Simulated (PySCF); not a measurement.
H7NO2Si2. Atoms are numbered in the order given.

```xyz
12

N      1.7000     1.6281    -0.2722
Si     1.5867    -0.0840    -0.1784
O      0.0665    -0.7253    -0.4689
Si    -1.4094    -0.8109     0.2746
O     -2.0573     0.6995     0.5352
H      1.6933     2.1034    -1.1690
H      1.2981     2.2153     0.4523
H      1.9880    -0.4833     1.2009
H      2.4749    -0.6497    -1.2258
H     -1.2792    -1.4034     1.6307
H     -2.2843    -1.6256    -0.6138
H     -2.3467     1.1811    -0.2484
```

Coordinates come from a r2SCAN-D4/def2-SVP optimisation. The structure was generated by enumeration, and PubChem lists no compound with its InChIKey, so it may never have been made. One conformer was computed; it need not be the lowest.

Level of theory: PBE/def2-TZVP run with PySCF.

ESP charges are fitted to the potential on shells at 1.4 to 2.0 van der Waals radii. Atomic charges (e):

```tsv
atom	meta-Löwdin	ESP fit
N1	-0.71	-1.07
Si2	0.89	0.77
O3	-0.81	-0.48
Si4	1.01	0.58
O5	-0.73	-0.62
H6	0.24	0.41
H7	0.24	0.41
H8	-0.12	-0.12
H9	-0.11	-0.12
H10	-0.12	-0.07
H11	-0.12	-0.11
H12	0.35	0.41
```

Computed Mayer and Wiberg (Löwdin basis) orders of the bonds:
```json
[
 {"bond": "N1–Si2", "Mayer": "1.24", "Wiberg": "1.60"},
 {"bond": "Si2–O3", "Mayer": "1.12", "Wiberg": "1.53"},
 {"bond": "O3–Si4", "Mayer": "1.19", "Wiberg": "1.61"},
 {"bond": "Si4–O5", "Mayer": "1.24", "Wiberg": "1.71"},
 {"bond": "N1–H6", "Mayer": "0.92", "Wiberg": "0.95"},
 {"bond": "N1–H7", "Mayer": "0.92", "Wiberg": "0.95"},
 {"bond": "Si2–H8", "Mayer": "0.94", "Wiberg": "0.92"},
 {"bond": "Si2–H9", "Mayer": "0.94", "Wiberg": "0.93"},
 {"bond": "Si4–H10", "Mayer": "0.93", "Wiberg": "0.93"},
 {"bond": "Si4–H11", "Mayer": "0.92", "Wiberg": "0.94"},
 {"bond": "O5–H12", "Mayer": "0.88", "Wiberg": "1.02"}
]
```
